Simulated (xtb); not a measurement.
I$_{3}$Zr, doublet, at a GFN2-xTB geometry (such geometries of metal compounds can be far from the true shape) (the multiplicity is a formal guess).

Here is a job for xtb.
```
$ xtb mol.xyz --gfn 2 --uhf 1 --vipea --json

# file mol.xyz
4

Zr    -0.36838690     0.35251267     0.73412604
I     -1.91094093    -1.65624311    -0.43739609
I      0.06579663     2.21046464    -1.30217845
I      2.12317215    -0.82026883     1.18551715
```

Q: What does this run give for the vertical ionisation energy (with the method's empirical shift), vertical electron affinity (with the method's empirical shift)?

A: 
```yaml
vertical ionisation energy (with the method's empirical shift): 7.30 eV
vertical electron affinity (with the method's empirical shift): 1.80 eV
```
